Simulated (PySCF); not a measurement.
Calculation: PBE-D3(BJ)/def2-TZVP // BP86-D3(BJ)/def2-SVP (PySCF). Isolated molecules, 0 K electronic values unless said otherwise. 

Reference species: [Ti(F)3(CH3)] (neutral, multiplicity 1).

```yaml
mean_distance_from_the_central_atom_to_its_bonded_neighbours: 1.824 Å
HOMO–LUMO gap: 3.74 eV
LUMO: -3.62 eV
charge on the central atom (Mulliken): 1.34 e
```

After one change: the mean distance from the central atom to its bonded neighbours drops by 0.080 Å; the HOMO–LUMO gap rises by 2.59 eV; the LUMO falls by 0.48 eV; the charge on the central atom (Mulliken) goes up by 0.14 e.

Task: Which change was made? The new species is one of these.
(A) [Ti(CH3)4]
(B) [Ti(F)(CH3)3]
(C) [Ti(F)4]
(D) [Ti(F)2(CH3)2]

Result: C, [Ti(F)4]
